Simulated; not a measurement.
These are the eigenvalues of the occupied orbitals of an atom or ion with whole-number occupations (hartree). All-electron calculation, non-relativistic Kohn-Sham, TPSS, spin-polarised, spherical densities, point nucleus; meta-GGA in the generalised Kohn-Sham scheme. Program: a radial shooting solver on a logarithmic mesh with Libxc functionals.

| orbital | eigenvalue |
|---|---|
| 1s down | -5054.173 |
| 1s up | -5054.172 |
| 2s up | -903.7792 |
| 2s down | -903.7735 |
| 2p up | -878.6366 |
| 2p down | -878.6324 |
| 3s up | -239.4637 |
| 3s down | -239.4622 |
| 3p up | -226.7785 |
| 3p down | -226.7771 |
| 3d up | -203.1525 |
| 3d down | -203.1492 |
| 4s up | -65.55109 |
| 4s down | -65.54895 |
| 4p up | -59.37718 |
| 4p down | -59.37446 |
| 4d up | -47.81394 |
| 4d down | -47.80990 |
| 4f up | -31.57671 |
| 4f down | -31.57259 |
| 5s up | -15.15764 |
| 5s down | -15.15062 |
| 5p up | -12.52985 |
| 5p down | -12.52326 |
| 5d up | -7.79998 |
| 5d down | -7.79298 |
| 6s up | -2.25094 |
| 6s down | -2.16792 |
| 5f up | -1.92179 |
| 5f down | -1.90437 |
| 6p up | -1.46562 |
| 6p down | -1.36722 |
| 6d up | -0.31206 |
| 7s up | -0.17953 |
| 7s down | -0.13595 |

Which element is it, and in what charge state? The configuration may be excited. Open shells, if any, are filled with parallel spins first.

Answer. Z = 107, bohrium, charge 0: Bh in [Rn] 5f14 6d5 7s2. The list shows which subshells hold electrons but not how many an open one holds; the 1s level, -5054.2 hartree, gives Z - s = 100.5 by -(Z - s)^2/2, which with screening narrows Z to a few neighbours, and the depths of the outer levels then fix element, charge and occupations together.

The calculation behind this took 0.4 s of wall time on one thread (processor not recorded).
